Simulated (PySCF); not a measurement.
**ThO2, singlet: computed properties**

Computed with PySCF, PBE, basis Th Stuttgart RSC 1997 with ECP60, O def2-TZVP (scalar-relativistic core potentials, no spin–orbit coupling, density fitting).

The structure is a higher-order saddle point with 2 imaginary modes (one degenerate set).

Z-matrix (Å, degrees; charge 0 multiplicity 1):
```
Th
O  1 1.8990
O  1 1.8990 2 180.00
```

```
Point group                                                                   : D∞h
Bond lengths                                                                  : Th–O 1.899 Å (×2)
Bond angles                                                                   : O–Th–O 180.0°
Rotational constants                                                          : 0.1461 cm⁻¹
Zero-point energy (real modes)                                                : 9.1 kJ/mol
Lowest empty level                                                            : -2.80 eV
Dipole moment                                                                 : 0.00 D
Principal polarisabilities                                                    : 33.8, 33.8, 62.1 bohr³
Principal quadrupole moments (Buckingham, traceless) about the centre of mass : -30.71, 15.36, 15.36 D Å
Highest occupied level                                                        : -4.43 eV
```

Harmonic modes (masses in u: Th 232.038, O 15.995):
| symmetry | ω (cm⁻¹) | IR (km/mol, summed over degenerate members) |
| --- | --- | --- |
| πu | 133i | – |
| σg+ | 756 | 0.0 |
| σu+ | 763 | 576 |

In D∞h the vibrations span πu + σg+ + σu+. The σg+ mode carries no infrared intensity, as symmetry demands. With a centre of inversion only u modes can be infrared active and only g modes Raman active.

Charges (e):
```json
{"atom": "Th1", "Mulliken": "1.12", "Löwdin": "0.59", "polar tensor": "2.30", "Mayer order to Th1": "–"}
{"atom": "O2,3", "Mulliken": "-0.56", "Löwdin": "-0.30", "polar tensor": "-1.15", "Mayer order to Th1": "2.09"}
```

Mulliken populations on Th1 (electrons outside its core potential): s 4.03, p 12.09, d 11.34, f 1.41.

Outer orbital energies (eV). occupied: -20.15, -15.00, -6.91, -6.91, -6.69, -6.09, -6.09, -4.43; empty: -2.80, -1.61, -1.61, -0.10.

Stability towards spin polarisation was not tested. This need not be the most stable arrangement of these atoms. At this level a singlet minimum of C2v symmetry lies 38 kJ/mol below this structure. With an element this heavy the missing spin–orbit coupling can shift these numbers.

The final relaxation and frequency run took 52 s on 4 threads of a shared Arm Neoverse V2 host, with 149 basis functions and 7 gradients; the process peaked at 1.6 GiB. Launch command: `OMP_NUM_THREADS=4 python axn.py task.json out`.
